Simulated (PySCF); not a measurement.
C3H6FNSi, SMILES F/C=C1/CN[SiH2]1. Heavy atoms are numbered as in [F:1]/[CH:2]=[C:3]1/[CH2:4][NH:5][SiH2:6]1. Hydrogens are named by the atom that carries them.

Coordinates come from a r2SCAN-D4/def2-SVP optimisation. The structure was generated by enumeration; whether it is a known compound was not checked.

Calculation: B3LYP/def2-TZVP (PySCF).

ESP charges are fitted to the potential on shells at 1.4 to 2.0 van der Waals radii. Atomic charges (e), one atom of each kind:

| atom | meta-Löwdin | IAO | ESP fit | Löwdin |
|---|---|---|---|---|
| F1 | -0.27 | -0.28 | -0.15 | 0.16 |
| C2 (CH) | 0.17 | 0.16 | 0.01 | -0.27 |
| C3 | -0.28 | -0.34 | -0.14 | -0.25 |
| C4 (CH2) | -0.07 | -0.12 | -0.16 | -0.26 |
| N5 (NH) | -0.60 | -0.70 | -0.58 | -0.09 |
| Si6 (SiH2) | 0.77 | 0.94 | 0.54 | 0.28 |
| H on C2 | 0.12 | 0.14 | 0.14 | 0.12 |
| H on C4 | 0.10 | 0.13 | 0.11 | 0.12 |
| H on N5 | 0.23 | 0.26 | 0.33 | 0.15 |
| H on Si6 | -0.13 | -0.16 | -0.11 | -0.05 |

Computed Mayer and Wiberg (Löwdin basis) orders of the bonds:
```csv
bond,Mayer,Wiberg
F1–C2,1.06,1.74
C2–C3,1.75,2.05
C3–C4,0.92,1.14
C4–N5,1.01,1.32
C3–Si6,0.95,1.00
N5–Si6,1.11,1.38
```
